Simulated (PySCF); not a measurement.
Spectra and structures to be paired. Method used: TDDFT B3LYP/def2-SVPD, vertical, gas phase, core orbitals frozen in the response in PySCF. Geometries: PBE0-D3(BJ)/def2-SVP; one conformer of each isolated species. Triplets are in the Tamm–Dancoff approximation. Relativistic effects are left out although some hold elements past zinc.

A. `CC(C)[S@](C)=O`
B. `C[C@@H]1CCC[S@@](=O)CC1`
C. `[H][Ge]([H])([CH3])[NH]C`

Lowest singlet levels (six at most, fewer where fewer were computed) with oscillator strengths:

1. 5.48 eV (f 0.004); 5.57 eV (f 0.025); 5.80 eV (f 0.007); 5.97 eV (f 0.044); 6.38 eV (f 0.005); 6.41 eV (f 0.003); T1 4.94 eV
2. 5.53 eV (f 0.002); 5.83 eV (f 0.013); 6.24 eV (f 0.049); 6.67 eV (f 0.007); 7.03 eV (f 0.005); 7.39 eV (f 0.010); T1 5.28 eV
3. 5.69 eV (f 0.042); 5.75 eV (f 0.017); 5.84 eV (f 0.004); 6.33 eV (f 0.090); 6.64 eV (f 0.002); 6.67 eV (f 0.013); T1 5.09 eV

Question: Match each spectrum to its molecule.

Answer: 1 = B, 2 = C, 3 = A.
- A: S1 at 5.69 eV, HOMO→LUMO+1 (70%), HOMO→LUMO (18%); Löwdin shares by element: HOMO oxygen 53%, sulfur 29%, carbon 13% or more; LUMO carbon 26% or more, sulfur 18%, hydrogen 9% or more (atoms not listed hold the other 46%); HOMO -6.37 and LUMO 0.21 eV.
- B: S1 at 5.48 eV, HOMO→LUMO (69%), HOMO→LUMO+3 (22%); Löwdin shares by element: HOMO oxygen 54%, sulfur 28%, carbon 12% or more; LUMO carbon 18% or more, sulfur 9%, hydrogen 6% or more (atoms not listed hold the other 67%); HOMO -6.26 and LUMO 0.10 eV.
- C: S1 at 5.53 eV, HOMO→LUMO (75%), HOMO→LUMO+1 (22%); Löwdin shares by element: HOMO nitrogen 59%, carbon 12% or more, germanium 9%, hydrogen 6% or more; LUMO germanium 36%, carbon 21%, hydrogen 9% or more (atoms not listed hold the other 34%); HOMO -6.28 and LUMO 0.29 eV.
B and C have S1 within 0.05 eV of each other; their strongest listed levels stand at 5.97 eV (f 0.044) and 6.24 eV (f 0.049).

Cost: 3 timed runs behind this (TDDFT B3LYP/def2-SVPD; inputs of 13 to 23 atoms) took 82 s to 6.3 min of wall time each, on one thread of AMD EPYC or Arm Neoverse V1 (where recorded). Some hosts were shared, so the times are rough.
